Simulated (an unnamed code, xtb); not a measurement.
One start relaxed at several levels (xtb for GFN2-xTB, else the unnamed code in def2-TZVP; correlated levels with the program's default frozen cores; the unnamed code runs restricted): SiO(OH)2, start shape: trigonal planar.

```xyz
6

Si     0.0701     0.4770    -0.0596
O     -0.0126     1.6297    -1.1177
O     -1.3157     0.0964     0.9231
H     -1.9136    -0.5691     0.5483
O      1.5477    -0.4232     0.1333
H      1.6240    -1.2109    -0.4275
```
Charge 0, spin multiplicity 1.

MP2 started from a stationary point reached with PBE/def2-TZVP. Bonds are judged by distance (1.2 times the sum of covalent radii, 1.32 for bridging hydrogen, 1.5 where pieces are held stiffly; atoms across a flat four-ring of two O, N, S or halogen bridges, and doubly bridged s-block atoms, are not joined).

| level | first stationary point | lowering from it (kcal/mol) | final structure | point group | O–Si bonds (Å) | O–H bonds (Å) | lowest mode (cm⁻¹) | rough cost (core-s, shared machine) |
|---|---|---|---|---|---|---|---|---|
| GFN2-xTB | minimum | 0.0 | same bonds, planar with angles of 102°, 129° and 129° | C2v | 1.506 to 1.605 | 0.954 | 269 | - |
| PBE | minimum | 0.0 | same bonds, planar with angles of 103°, 128° and 128° | C2v | 1.531 to 1.634 | 0.972 | 302 | 100 |
| PBE0 | minimum | 0.0 | same bonds, trigonal planar | C2v | 1.512 to 1.612 | 0.961 | 320 | 100 |
| MP2 | minimum | 0.0 | same bonds, planar with angles of 103°, 128° and 128° | C2v | ___ | ___ | ___ | 200 (from a pre-relaxed start) |

Problem. Estimate the withheld MP2 entries.

Solution. 
- MP2, O–Si bonds (Å): 1.525 to 1.620
- MP2, O–H bonds (Å): 0.966
- MP2, lowest mode (cm⁻¹): 319

GFN2-xTB: Another start of this set ends 2.23 kcal/mol lower at this level (trigonal planar; that end against this one: another conformation or arrangement; Cs).
